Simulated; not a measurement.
Program: an electronic-structure code. Geometries: PBE0-D4/def2-TZVP. ΔE: electronic, gas phase. CCSD(T)/CBS is the MP2 limit (def2-TZVPP, def2-QZVPP) plus CCSD(T) − MP2 in def2-TZVPP, frozen cores. Functionals use def2-TZVPP. B3LYP here is the variant with VWN-RPA as its local correlation; programs differ in this. One conformer a species, not always the lowest.

Reaction (formal exchange of groups at a C–C bond): `CC(C)(F)Cl` + `F[SiH](S)S` → `C[Si](F)(S)S` + `CC(F)Cl`

```json
{"level": "PBE0-D4", "ΔE (kJ/mol)": "-39.5"}
{"level": "B3LYP-D4", "ΔE (kJ/mol)": "-39.1"}
{"level": "ωB97M-V", "ΔE (kJ/mol)": "-37.1"}
{"level": "PBE", "ΔE (kJ/mol)": "-38.7"}
{"level": "r2SCAN", "ΔE (kJ/mol)": "-37.4"}
{"level": "MP2/def2-TZVPP", "ΔE (kJ/mol)": "-35.1"}
{"level": "HF/def2-QZVPP", "ΔE (kJ/mol)": "-34.4"}
{"level": "SCS-MP2/def2-QZVPP", "ΔE (kJ/mol)": "-33.4"}
```

(1) What does CCSD(T)/CBS give? (Best estimate.)

Largest T1 diagnostic among the species: 0.012.

Results:

(1) The calculation gave: -34.2 kJ/mol. The listed levels differ from it by -5.3, -4.9, -2.9, -4.5, -3.2, -0.9, -0.2, 0.8 kJ/mol.

CCSD(T)/CBS has its own doubt, a few kJ/mol and more with outer-core shells, so smaller differences from it don't rank the levels.

Wall times of runs on species here (7 to 11 atoms): PBE0-D4/def2-TZVPP single point (4 runs), 2.1 to 4.1 s each; CCSD(T)/def2-TZVPP single point (4 runs), 43 s to 2.8 min each. They ran on 2 to 4 threads of AMD EPYC 7B13 or Arm Neoverse V1 (where recorded). Some hosts were shared, and the program was a development build.
